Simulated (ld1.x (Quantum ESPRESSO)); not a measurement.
**Configuration tests for einsteinium (TM)**

einsteinium (Es), norm-conserving Troullier–Martins (Kleinman–Bylander form), made with ld1.x (Quantum ESPRESSO) 7.5 (PBE, fully relativistic). Core [Rn], reference 5f11 6d0 7s2 7p0. Waves: 7s (bound): rc 2.60 bohr; 7p (bound, empty): rc 3.15 bohr; 5f (bound): rc 0.85 bohr; 6d (bound, empty): rc 2.60 bohr. Local part: the d channel. Core correction: none.

Open shells are filled in proportion to 2j + 1 (rel_dist='average').

Energies are relative to the spin-unpolarised reference configuration 5f11 6d0 7s2 7p0; without spin polarisation the order of configurations can differ from experiment. Not all tests gave a result: 3 of 7 tests not solved or not reliable. Left out of the table: 5f10 6d1 7s1 7p0 (solver errors, printed error -3.4 eV); 5f11 6d0 7s0 7p1 (solver errors, printed error -668 meV); 5f10 6d0 7s2 7p0 (solver errors, printed error -1216 eV). The d channel is local and has no spin–orbit splitting in the pseudo-atom.

```
valence configuration  charge  ΔE all-electron (eV)  error AE − PS (meV)
     5f11 6d0 7s1 7p0      +1                 6.687                  +22
     5f11 6d0 7s0 7p0      +2                19.182                 +253
     5f10 6d0 7s0 7p0      +3                45.204                 -421
     5f12 6d0 7s0 7p0      +1                 6.867                 -203
```

Levels in the configuration 5f12 6d0 7s0 7p0:

| level | all-electron (eV) | pseudo (eV) |
| --- | --- | --- |
| 5f j=5/2 | -7.263 | -6.590 |
| 5f j=7/2 | -5.584 | -4.965 |

These tests converged, but a pseudo level misses the all-electron one widely, so the file describes the atom poorly there or has found another state: 5f10 6d0 7s0 7p0: empty 7p by 2.7 eV (a node warning on the way).

Note: ghost state, extra bound levels that the all-electron valence spectrum of the same l lacks: s at -8.3 eV. A true bound ghost makes a file unfit for plane-wave use.

Timing: the run behind this took 2.8 s (wall time) on one thread (processor not recorded).
